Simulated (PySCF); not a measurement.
PySCF was given this input:
```python
from pyscf import gto, scf, dft

mol = gto.Mole()
mol.atom = '''
    C    -2.394361    0.280555    0.618294
    C    -1.044859    0.872309    0.612528
    I     0.562676   -0.174549   -0.186146
    H    -3.017663    0.802578    1.344775
    H    -2.888038    0.370817   -0.358207
    H    -2.362735   -0.778850    0.868952
    H    -0.918050    1.939375    0.625264
'''
mol.basis = 'def2-sv(p)'
mol.ecp = {'I': 'def2-sv(p)'}
mol.charge = 0
mol.spin = 1
mol.verbose = 4
mol.build()

mf = dft.UKS(mol)
mf.xc = 'b3lyp'
mf.kernel()
mf.analyze()
```

Question: What is the computed nuclear repulsion energy (B3LYP/def2-SV(P) run with PySCF)?

Answer: 111.9548 Eh

Question: What is the computed total energy (B3LYP/def2-SV(P))?

Answer: -376.2859 Eh

The total energy belongs to the state on which the SCF converged, which isn't shown to be the lowest. The nuclear repulsion depends only on the geometry and the nuclear charges, with iodine's reduced by the core electrons that its ECP replaces.

Question: Roughly what does it cost on one core?

Answer: very roughly 13 core-seconds.
